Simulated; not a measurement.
Values are calculated unless marked as measured or tabulated.
Neutral roentgenium inside a hard spherical wall (all orbitals vanish at R), configuration held at [Rn] 5f14 6d10 7s1 and not refilled when levels cross. Code: a radial shooting solver on a logarithmic mesh with Libxc functionals. Model: scalar-relativistic Kohn-Sham, LDA (Slater exchange, VWN5 correlation), spin-polarised, spherical densities, finite nucleus; open shells are filled with parallel spins first (spin-orbit coupling, left out, can overturn this in heavy ions); Fermi nuclear charge, rms radius 6.05 fm (estimated from 0.836 A^(1/3) + 0.57 fm). Eigenvalues in eV for spin up, with the zero of energy where the potential of the charges vanishes at infinity; a dash marks a level that is unbound or too diffuse for the functional's potential to be trusted. A positive occupied level is held by the wall or, in an anion where self-interaction has pushed it up, behind a barrier. The pressure on the wall is -dE/dV.

R (bohr) = free: E (hartree) -45759.6033; kinetic (hartree) 60047.678; e(5f) -63.308; e(6p) -56.496; e(7s) -8.848; e(6d) -6.767; e(7p, empty) -1.029; e(7d, empty) -; pressure (GPa) 0
R (bohr) = 20: E (hartree) -45759.6033; kinetic (hartree) 60047.678; e(5f) -63.308; e(6p) -56.496; e(7s) -8.848; e(6d) -6.767; e(7p, empty) -1.029; e(7d, empty) 0.986; pressure (GPa) < 0.0001
R (bohr) = 15: E (hartree) -45759.6033; kinetic (hartree) 60047.678; e(5f) -63.308; e(6p) -56.496; e(7s) -8.848; e(6d) -6.767; e(7p, empty) -1.024; e(7d, empty) 1.563; pressure (GPa) < 0.0001
R (bohr) = 10: E (hartree) -45759.6033; kinetic (hartree) 60047.679; e(5f) -63.303; e(6p) -56.492; e(7s) -8.845; e(6d) -6.763; e(7p, empty) -0.919; e(7d, empty) 3.125; pressure (GPa) 0.00137
R (bohr) = 7: E (hartree) -45759.5998; kinetic (hartree) 60047.714; e(5f) -63.126; e(6p) -56.320; e(7s) -8.704; e(6d) -6.610; e(7p, empty) -0.152; e(7d, empty) 6.756; pressure (GPa) 0.254
R (bohr) = 3: E (hartree) -45757.3608; kinetic (hartree) 60058.528; e(5f) -44.309; e(6p) -39.698; e(7s) 13.877; e(6d) 10.397; e(7p, empty) 39.419; e(7d, empty) 76.133; pressure (GPa) 1110
R (bohr) = 2: E (hartree) -45739.8389; kinetic (hartree) 60131.428; e(5f) 5.413; e(6p) 5.936; e(7s) 116.93; e(6d) 70.186; e(7p, empty) 183.84; e(7d, empty) 260.42; pressure (GPa) 29400

Timing: 7 timed runs behind this needed 0.36 to 0.42 s of wall time each (median 0.39 s), on one thread (processor not recorded).
